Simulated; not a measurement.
Geometry (Å), basis cc-pVTZ:
```xyz
9

C      1.58093     0.04954    -0.02995
C      0.13464     0.21459     0.11556
C     -1.00848     0.68540     0.42165
C     -1.20181    -0.59984    -0.29285
H      1.92310    -0.86717     0.45623
H      1.86685    -0.00291    -1.08319
H      2.09875     0.89601     0.42635
H     -1.43098    -1.51079     0.25645
H     -1.48939    -0.61325    -1.34223
```

Output of a run of the program:

```
Functional definition: HF
integrals: 0.14 GiB planned
390 factors; integrals over basis functions are off by at most 9.3e-1 eV
474 factors; integrals over basis functions are off by at most 6.5e-1 eV
mean field: 0.46 GiB planned
mean field evaluation 1: about -4195.3720 eV, gradient 2.0e1 eV
mean field evaluation 2: about -4197.5655 eV, gradient 6.4e0 eV
mean field evaluation 4: about -4197.9087 eV, gradient 9.0e-1 eV
mean field evaluation 8: about -4197.9605 eV, gradient 3.5e-1 eV
mean field evaluation 16: about -4197.9327 eV, gradient 8.4e-1 eV
mean field -4197.98725711 eV, -154.2731862008 hartree, gradient 1.9e-6 eV, S^2 0.871147; 2 other end points of the search recorded, 0 dependent functions left out
4 core orbitals not correlated
reference -4197.98725711 eV, -154.2731862008 hartree; 11, 10 occupied and 175, 176 virtual orbitals, 474 factors
second order -16.95108546 eV of doubles, -0.00000000 eV of singles
Total energy: -4214.93834257 eV, -154.8961271016 hartree
```

Question: Write an input that produces this run.

Answer: Several could match; the one computed here: 
Input:
```yaml
crystal:
  periodic: [false, false, false]
  atoms:
    - {symbol: C, position_ang: [1.58093010, 0.04953942, -0.02995235]}
    - {symbol: C, position_ang: [0.13464178, 0.21458987, 0.11555594]}
    - {symbol: C, position_ang: [-1.00848071, 0.68539638, 0.42164528]}
    - {symbol: C, position_ang: [-1.20181285, -0.59983899, -0.29285054]}
    - {symbol: H, position_ang: [1.92310216, -0.86717315, 0.45622775]}
    - {symbol: H, position_ang: [1.86685404, -0.00290909, -1.08319088]}
    - {symbol: H, position_ang: [2.09874659, 0.89600882, 0.42635425]}
    - {symbol: H, position_ang: [-1.43097948, -1.51079291, 0.25645335]}
    - {symbol: H, position_ang: [-1.48939321, -0.61325378, -1.34223451]}
basis:
  gaussian:
    orbitals: cc-pVTZ
    fitting: {mean_field: def2-universal-jkfit, correlation: cc-pVTZ-RIFIT.json}
magnetization: {spin_polarized: true, initial_magnetization: 1}
correlation: {method: mp2, electrons: outside_noble_gas}
```
A basis named .json is the Basis Set Exchange file of that set.

The determinant is spin-contaminated: <S^2> is 0.87 against 0.75 for a pure state.
